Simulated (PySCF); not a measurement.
What does the PBE0-D3(BJ)/def2-SVP structure of InChI=1S/C5H10OSi/c1-4(6-2)5-3-7-5/h5H,1,3,7H2,2H3/t5-/m0/s1 look like in three dimensions?

Z-matrix in Å and degrees, rows numbered from 1:
```
C 
C   1  1.3441
O   2  1.3544  1  124.96
C   3  1.3983  2  118.56  1     0.28
C   2  1.4775  1  124.27  3  -179.35
C   5  1.5422  2  118.80  1  -142.85
Si  6  1.8545  5   66.66  2  -113.35
H   1  1.0897  2  119.23  3  -179.23
H   1  1.0895  2  123.05  3     1.40
H   4  1.0976  3  106.92  2   179.43
H   4  1.1043  3  111.47  2    60.16
H   4  1.1043  3  111.52  2   -61.34
H   5  1.0944  2  113.03  1    -3.15
H   6  1.0948  5  114.71  7   110.35
H   6  1.0949  5  116.34  7  -113.70
H   7  1.4849  5  117.33  6   105.71
H   7  1.4813  5  120.05  6  -105.08
```

The C–Si distances run from 1.854 Å (C6–Si7, drawn single) to 1.884 Å (C5–Si7, drawn single), a spread of 0.030 Å. The C–O distances run from 1.354 Å (C2–O3, drawn single) to 1.398 Å (O3–C4, drawn single), a spread of 0.044 Å. Si7 (SiH2 silicon) has angles from 48.7° to 120.1°. The 3-membered ring C5–C6–Si7 has internal angles of 48.7° to 66.7°.

Theory: PySCF 2.14.0, PBE0-D3(BJ)/def2-SVP geometry optimisation, gas phase.

Point group: C1 (no symmetry element, even within 0.4 Å). No frequency check. The numbers are those of one conformer (C1–C2–O3–C4 0°, C1–C2–C5–C6 -143°).

Timing: the PBE0-D3(BJ)/def2-SVP geometry optimisation behind this (17 atoms in its input) took 2.6 min of wall time on one thread of Arm Neoverse V1, with a peak memory of 0.6 GiB. The host was shared with other jobs.
